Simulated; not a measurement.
Reactions of AlH$_{7}$OSiSn (`[OH][Al]([SiH3])[SnH3]`).

Calculated with an electronic-structure code (gas phase, PBE0-D4/def2-TZVP geometries, no zero-point term in ΔE). CBS: MP2 limit from def2 TZ/QZ plus the TZ coupled-cluster correction, frozen cores. This one scheme is used for every species. Functionals use def2-TZVPP. Elements past krypton have def2 core potentials. For Ge, Sn outer-core shells are correlated without core-valence functions, which leaves a few kJ/mol of doubt a bond. Scalar relativity is left out up to krypton. One conformer a species, not always the lowest.

```json
{"reaction": "`[OH][Al]([SiH3])[SnH3]` + `CO[SiH2]Cl` → `Cl[SiH2][O][SnH3]` + `[CH3][Al]([OH])[SiH3]`", "CCSD(T)/CBS(def2) (kJ/mol)": "-97"}
{"reaction": "`[OH][Al]([SiH3])[SnH3]` + `[NH2][GeH2][SiH2]Cl` → `[SiH3][Al]([Cl])[SnH3]` + `[NH2][GeH2][SiH2]O`", "CCSD(T)/CBS(def2) (kJ/mol)": "-26"}
{"reaction": "`[OH][Al]([SiH3])[SnH3]` + CH₃OH → `C[O][Al]([OH])[SiH3]` + `[SnH4]`", "CCSD(T)/CBS(def2) (kJ/mol)": "-89"}
{"reaction": "`[OH][Al]([SiH3])[SnH3]` + CH₃SH → `C[S][Al]([OH])[SiH3]` + `[SnH4]`", "CCSD(T)/CBS(def2) (kJ/mol)": "-63"}
{"reaction": "`[OH][Al]([SiH3])[SnH3]` + `C=N` → `C=[N][Al]([OH])[SiH3]` + `[SnH4]`", "CCSD(T)/CBS(def2) (kJ/mol)": "?"}
```

Question: Fill in the missing values. (An estimate is asked.)

Answer: the program gave: `[OH][Al]([SiH3])[SnH3]` + `C=N` → `C=[N][Al]([OH])[SiH3]` + `[SnH4]`: -24.0 kJ/mol.

Largest T1 diagnostic: 0.014, for `[OH][Al]([SiH3])[SnH3]`.

Wall times of runs on species here (5 to 12 atoms): PBE0-D4/def2-TZVPP single point (14 runs), 0.35 to 5.5 s each; CCSD(T)/def2-TZVPP single point (14 runs), 1.4 s to 4.5 min each. They ran on 2 to 4 threads of various AMD EPYC, Arm Neoverse and Intel Xeon processors (where recorded). Some hosts were shared with other jobs. The program was a development build.
